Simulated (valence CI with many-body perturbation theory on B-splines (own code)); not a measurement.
# Level structure of Db⁺

Calculated by relativistic CI+MBPT: four valence electrons over a frozen Dirac-Fock core [Rn] 5f14, a basis of 7 s, 7 p, 8 d, 6 f, 4 g, 1 h functions for each j, with the one-electron correlation potential Σ1, the two-electron term Σ2, the three-electron term Σ3, Breit, model QED; selected CI, second order for the rest, scaled by the run's own slope (own B-spline code, finite nucleus).

For open d shells near neutrality this method errs by about 400 cm⁻¹ on average, and by 1,000 to 3,000 in the worst levels. Among the levels kept, up to 400 cm⁻¹ of a level comes from second order outside the variational space, and about a tenth of that is noise between levels of different J, which matters for small intervals.

Levels 46 to 90 of 209, with energies above the lowest level, 6d2.7s2 3F_2. "Leading %" is the weight of the configuration and term that name the level; weights of strongly mixed levels are sums over their largest components and can fall short. In the jj column 3d3/2^4 stands for four electrons in 3d with j = 3/2. Lifetimes count E1, E2, E3, M1 and M2 decay at the calculated energies, and are blank where another channel may lead or the interval is too uncertain; long ones can be off by a factor of two.

| No. | Configuration | Term | J | E (cm⁻¹) | Leading % | Lifetime | Leading jj | g |
| --- | --- | --- | --- | --- | --- | --- | --- | --- |
| 46 | 6d3.7s | 3F | 4 | 39941 | 61 | 639 μs | 6d3/2 6d5/2^2 7s (60 %) | 1.215 |
| 47 | 6d3.7s | 3F | 2 | 40487 | 47 | 11.5 μs | 6d3/2 6d5/2^2 7s (72 %) | 1.000 |
| 48 | 6d4 | 5D | 1 | 40785 | 71 | 39.9 μs | 6d3/2^3 6d5/2 (48 %) | 1.460 |
| 49 | 6d2.7s.7p | 5D° | 0 | 41000 | 66 | 14.4 ns | 6d3/2^2 7s 7p1/2 (73 %) |  |
| 50 | 6d3.7s | 3P | 0 | 41441 | 68 | 380 μs | 6d3/2 6d5/2^2 7s (68 %) |  |
| 51 | 6d4 | 5D | 2 | 42889 | 75 | 36.8 μs | 6d3/2^2 6d5/2^2 (55 %) | 1.407 |
| 52 | 6d2.7s.7p | 5D° | 1 | 43114 | 49 | 9.00 ns | 6d3/2^2 7s 7p1/2 (54 %) | 1.412 |
| 53 | 6d3.7s | 1F | 3 | 43294 | 51 | 65.6 μs | 6d3/2 6d5/2^2 7s (54 %) | 1.070 |
| 54 | 6d3.7s | 1H | 5 | 43650 | 84 | 15.0 ms | 6d3/2 6d5/2^2 7s (70 %) | 1.025 |
| 55 | 6d.7s2.7p | 3F° | 3 | 44121 | 25 | 11.0 ns | 6d3/2 6d5/2 7s 7p1/2 (40 %) | 1.217 |
| 56 | 6d.7s2.7p | 3D° | 2 | 44577 | 30 | 7.71 ns | 6d3/2 6d5/2 7s 7p1/2 (40 %) | 1.065 |
| 57 | 6d2.7s.7p | 5P° | 1 | 44846 | 36 | 11.6 ns | 6d3/2 6d5/2 7s 7p1/2 (85 %) | 1.936 |
| 58 | 6d4 | 5D | 3 | 45026 | 73 | 34.1 μs | 6d3/2^2 6d5/2^2 (45 %) | 1.395 |
| 59 | 6d.7s2.7p | 3P° | 0 | 45224 | 42 | 22.0 ns | 6d3/2 7s^2 7p3/2 (42 %) |  |
| 60 | 6d2.7s.7p | 5D° | 2 | 45275 | 18 | 13.7 ns | 6d3/2 6d5/2 7s 7p1/2 (32 %) | 1.140 |
| 61 | 6d3.7s | 3P | 2 | 45541 | 35 | 12.3 μs | 6d5/2^3 7s (43 %) | 1.285 |
| 62 | 6d3.7s | 1G | 4 | 45591 | 33 | 161 μs | 6d5/2^3 7s (41 %) | 1.136 |
| 63 | 6d.7s2.7p | 3P° | 1 | 45662 | 26 | 9.16 ns | 6d3/2^2 7s 7p3/2 (39 %) | 1.023 |
| 64 | 6d2.7s.7p | 5D° | 4 | 45837 | 26 | 37.9 ns | 6d3/2 6d5/2 7s 7p1/2 (42 %) | 1.306 |
| 65 | 6d2.7s.7p | 5G° | 5 | 45893 | 35 | 23.9 ns | 6d3/2 6d5/2 7s 7p1/2 (56 %) | 1.243 |
| 66 | 6d2.7s.7p | 3G° | 3 | 46375 | 13 | 12.4 ns | 6d3/2 6d5/2 7s 7p1/2 (45 %) | 1.122 |
| 67 | 6d4 | 5D | 4 | 46880 | 34 | 240 μs | 6d3/2^3 6d5/2 (41 %) | 1.222 |
| 68 | 6d2.7s.7p | 5D° | 2 | 46943 | 19 | 7.12 ns | 6d3/2 6d5/2 7s 7p1/2 (49 %) | 1.167 |
| 69 | 6d3.7s | 1P | 1 | 47079 | 46 | 3.49 μs | 6d5/2^3 7s (46 %) | 1.058 |
| 70 | 6d2.7s.7p | 1S° | 0 | 47633 | 22 | 5.56 ns | 6d3/2 6d5/2 7s 7p1/2 (50 %) |  |
| 71 | 6d.7s2.7p | 3F° | 3 | 47911 | 18 | 6.35 ns | 6d3/2 7s^2 7p3/2 (45 %) | 1.156 |
| 72 | 6d2.7s.7p | 3D° | 1 | 48259 | 37 | 6.09 ns | 6d3/2 6d5/2 7s 7p1/2 (46 %) | 0.783 |
| 73 | 6d2.7s.7p | 5S° | 2 | 48718 | 10 | 6.95 ns | 6d3/2 6d5/2 7s 7p1/2 (28 %) | 1.172 |
| 74 | 6d4 | 3H | 4 | 49574 | 46 | 60.1 μs | 6d3/2^2 6d5/2^2 (59 %) | 1.060 |
| 75 | 6d2.7s.7p | 3G° | 3 | 49660 | 45 | 12.5 ns | 6d3/2 6d5/2 7s 7p1/2 (60 %) | 0.996 |
| 76 | 6d3.7s | 3D | 1 | 50294 | 67 | 2.64 μs | 6d3/2 6d5/2^2 7s (48 %) | 0.602 |
| 77 | 6d3.7s | 3D | 2 | 50407 | 58 | 3.34 μs | 6d3/2 6d5/2^2 7s (45 %) | 1.120 |
| 78 | 6d3.7p | 5G° | 2 | 50484 | 19 | 7.70 ns | 6d3/2 6d5/2 7s 7p1/2 (28 %) | 0.850 |
| 79 | 6d2.7s.7p | 5D° | 3 | 50844 | 25 | 7.99 ns | 6d3/2 6d5/2 7s 7p1/2 (39 %) | 1.193 |
| 80 | 6d4 | 3P | 0 | 51131 | 34 | 5.54 μs | 6d3/2^2 6d5/2^2 (55 %) |  |
| 81 | 6d2.7s.7p | 3H° | 4 | 51293 | 27 | 14.8 ns | 6d3/2 6d5/2 7s 7p1/2 (42 %) | 1.081 |
| 82 | 6d3.7s | 3D | 3 | 51705 | 60 | 29.1 μs | 6d5/2^3 7s (55 %) | 1.267 |
| 83 | 6d2.7s.7p | 5D° | 2 | 51865 | 30 | 6.55 ns | 6d3/2 6d5/2 7s 7p1/2 (30 %) | 1.417 |
| 84 | 6d3.7p | 3D° | 1 | 51997 | 18 | 2.00 ns | 6d3/2^2 7s 7p3/2 (27 %) | 0.822 |
| 85 | 6d2.7s.7p | 5D° | 0 | 52548 | 78 | 7.61 ns | 6d3/2^2 7s 7p3/2 (51 %) |  |
| 86 | 6d4 | 3G | 3 | 52615 | 61 | 8.56 μs | 6d3/2^2 6d5/2^2 (52 %) | 0.895 |
| 87 | 6d2.7s.7p | 5D° | 1 | 53150 | 57 | 9.88 ns | 6d3/2^2 7s 7p3/2 (37 %) | 1.312 |
| 88 | 6d4 | 3H | 5 | 53244 | 73 | 101 μs | 6d3/2^2 6d5/2^2 (88 %) | 1.069 |
| 89 | 6d2.7s.7p | 3F° | 4 | 53427 | 24 | 8.10 ns | 6d3/2 6d5/2 7s 7p1/2 (38 %) | 1.168 |
| 90 | 6d.7s2.7p | 3F° | 4 | 53782 | 37 | 18.7 ns | 6d3/2 6d5/2 7s 7p3/2 (38 %) | 1.274 |

Names give the largest LS component (configuration and term), which can be under half, so a name can repeat, a term be missing and a line seem to break the LS rules; names also repeat where a configuration has a term twice.

Where two levels of one J and parity lie close, their mixing, g and order are uncertain.

Cost: the calculation behind this took 6.7 min (wall time) on one thread of Intel Xeon at 2.3 GHz. The host was shared with other jobs.
